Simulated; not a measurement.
Species: Pm II. Configuration: [Xe] 4f5 6s1. All-electron calculation, Dirac Kohn-Sham, PBEsol, spin-unpolarised, spherical densities, point nucleus; open shells fill j = l - 1/2 first. Program: a radial shooting solver on a logarithmic mesh with Libxc functionals.

Unscreened Slater integrals over Kohn-Sham orbitals (cm^-1). Large and small components are both included. Empty in this configuration: 4f7/2.

F0(4f5/2,4f5/2): 199740
F2(4f5/2,4f5/2): 90843
F4(4f5/2,4f5/2): 56244
F0(4f5/2,6s1/2): 64546
G3(4f5/2,6s1/2): 3007.0
F0(4f5/2,5p3/2): 134890
F2(4f5/2,5p3/2): 48710
G2(4f5/2,5p3/2): 28652
G4(4f5/2,5p3/2): 21358
F0(4f5/2,5p1/2): 140830
G2(4f5/2,5p1/2): 32191
F0(4f5/2,4f7/2): 198130
F2(4f5/2,4f7/2): 89987
F4(4f5/2,4f7/2): 55692
G2(4f5/2,4f7/2): 89836
G4(4f5/2,4f7/2): 55603
G6(4f5/2,4f7/2): 39795
F0(6s1/2,6s1/2): 49988
F0(6s1/2,5p3/2): 61836
G1(6s1/2,5p3/2): 5181.1
F0(6s1/2,5p1/2): 62217
G1(6s1/2,5p1/2): 4394.9
F0(6s1/2,4f7/2): 64463
G3(6s1/2,4f7/2): 3114.0
F0(5p3/2,5p3/2): 114990
F2(5p3/2,5p3/2): 61759
F0(5p3/2,5p1/2): 118100
G2(5p3/2,5p1/2): 62910
F0(5p3/2,4f7/2): 134340
F2(5p3/2,4f7/2): 48920
G2(5p3/2,4f7/2): 29153
G4(5p3/2,4f7/2): 21664
F0(5p1/2,5p1/2): 121550
F0(5p1/2,4f7/2): 140210
G4(5p1/2,4f7/2): 24112
F0(4f7/2,4f7/2): 196550
F2(4f7/2,4f7/2): 89155
F4(4f7/2,4f7/2): 55157
F6(4f7/2,4f7/2): 39469

Cost: the run behind this took 0.27 s of wall time on one thread of Arm Neoverse N1. The host was shared with other jobs.
